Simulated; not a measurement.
Tm4+, configuration [Kr] 4d10 4f11 5s1.5 5p6 5d0.5 (fractional occupations, a model configuration). All-electron calculation, Dirac Kohn-Sham, PBEsol, spin-unpolarised, spherical densities, finite nucleus; open shells fill j = l - 1/2 first; Fermi nuclear charge, rms radius 5.2256 fm. Program: a radial shooting solver on a logarithmic mesh with Libxc functionals.

Normalised radial functions P(r) = r R(r) (large component), r in bohr:

```
   r/bohr * 5p1/2, o 5p3/2 (the largest magnitude, 0.994, reaches the edge; | marks zero, & curves that meet)
 0.002053                             &
  0.00276                             &
  0.00371                             o*
 0.004988                             o*
 0.006707                             |&
 0.009017                             |o*
  0.01212                             | o*
   0.0163                             |  o*
  0.02191                             |   o*
  0.02946                             |     &
  0.03993                             |      &
  0.05368                             |     &
  0.07218                             | *o
  0.09704                         * o |
   0.1305                    * o      |
   0.1754                    &        |
   0.2358                          o *|
   0.3171                             |       o  *
   0.4263                             |             &
   0.5731                             |  *  o
   0.7706              *   o          |
    1.036  * o                        |
    1.404   o*                        |
    1.888            o *              |
    2.538                      o *    |
    3.412                           o*|
    4.588                             &
    6.168                             &
    8.293                             &
```

5p1/2: eigenvalue -78.850 eV, 3 radial nodes at r = 0.0812, 0.241, 0.604 bohr, <r> = 1.29 bohr, 90 % of the charge inside 1.88 bohr. 5p3/2: eigenvalue -71.880 eV, 3 radial nodes at r = 0.0885, 0.257, 0.642 bohr, <r> = 1.38 bohr, 90 % of the charge inside 2.00 bohr.

Cost: the calculation behind this took 0.23 s of wall time on one thread (processor not recorded).
